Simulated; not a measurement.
Coupled-cluster diagnostics for Ta2P2 (the lowest singlet isomer of a short search).

Geometry of the singlet (PBE0-D4/def2-SVP):

Cartesian coordinates in Å:
```
Ta 1.334 -0.544 -0.054
Ta -0.117 0.656 1.279
P -1.006 -1.082 -0.123
P -0.211 0.970 -1.101
```

In the def2 sets Ta takes a core potential; there is no spin–orbit coupling. Correlated methods freeze 10 core orbitals; core or outer-core shells of Ta are correlated, in sets that lack core-valence functions. The structure comes from a short search, and lower isomers may exist.

Estimate the CCSD(T) correlation energy, the shares of MP2 and (T), T1 and the reference's ⟨S²⟩ for: charge 0, singlet, own geometry in def2-TZVPP; and the rough time on 4 threads of Arm Neoverse V1 on a shared host.


```
                          state       basis  correlation (eV)  MP2 share (%)  (T) share (%)     T1  ⟨S²⟩ (pure)  wall time                  remarks
charge 0, singlet, own geometry  def2-TZVPP           -32.365          103.3            7.8  0.036  0.00 (0.00)       44 s  restricted SCF unstable
```
Customary marks for T1 are 0.02 (closed shells), 0.045 (open shells) and about 0.05 (3d metals). T1 exceeds 0.02 in 1 of 1 rows and 0.045 in 0; the higher it lies, the less the single-reference result can be trusted.
